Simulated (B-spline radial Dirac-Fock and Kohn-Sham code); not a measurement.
**Po⁴⁺: scattering cross sections and density moments**

System: Po⁴⁺ in the configuration [Xe] 4f14 5d9 6s2 6p1 (an excited configuration).

Method: Dirac-Fock orbitals of the configuration average with a finite nucleus. Computed with a radial B-spline solver.

* Sum of ⟨r⟩: 39.95 bohr
* Sum of ⟨r²⟩: 40.68 bohr²
* Sum of ⟨1/r⟩: 670.11 per bohr
* Langevin diamagnetic susceptibility: -32.2 × 10⁻⁶ cm³/mol
* Lamb shielding (α²/3)Σ⟨1/r⟩: 11890 ppm

Coherent scattering is the Thomson cross section weighted by f₀², without anomalous dispersion; incoherent scattering is Klein-Nishina weighted by S. The Lamb formula is the non-relativistic shielding expression. Electron correlation is left out.

| hν (keV) | coherent (b) | incoherent (b) | incoherent per electron (b) |
| --- | --- | --- | --- |
| 2 | 3899 | 2.200 | 0.0275 |
| 5 | 2904 | 7.065 | 0.0883 |
| 10 | 1790 | 13.70 | 0.171 |
| 17.4793 | 1003 | 20.26 | 0.253 |
| 100 | 77.95 | 32.88 | 0.411 |
| 200 | 23.00 | 29.93 | 0.374 |
| 500 | 4.217 | 22.51 | 0.281 |
| 1000 | 1.105 | 16.71 | 0.209 |

Incoherent scattering overtakes coherent scattering between 100 and 200 keV.
